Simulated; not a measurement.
Question: All-electron atom: Cf5+ in [Rn] 5f7. Calculated with a radial shooting solver on a logarithmic mesh with Libxc functionals: scalar-relativistic Kohn-Sham, PBE, spin-unpolarised, spherical densities, finite nucleus; Fermi nuclear charge, rms radius 5.84 fm (estimated from 0.836 A^(1/3) + 0.57 fm). Some entries of the table are withheld. Estimate them.

orbital,occ.,eigenvalue (hartree),<1/r> (bohr^-1)
1s,2,-4981.462,138.0
2s,2,-956.7585,32.58
2p,6,-776.6959,26.21
3s,2,-248.2447,11.93
3p,6,-198.9771,10.17
3d,10,-160.2440,(1)
4s,2,-67.33117,5.229
4p,6,-51.27287,(2)
4d,10,-36.52487,4.081
4f,14,-21.42513,3.743
5s,2,-17.21714,2.411
5p,6,-12.08918,2.061
5d,10,-7.06860,1.736
6s,2,-4.27244,(3)
6p,6,-2.95547,0.8594
5f,7,-2.43674,1.249

Answer: 
(1) 3d <1/r> (bohr^-1): 9.355
(2) 4p <1/r> (bohr^-1): 4.521
(3) 6s <1/r> (bohr^-1): 1.062

Timing: the run behind this took 0.12 s on one thread (processor not recorded).
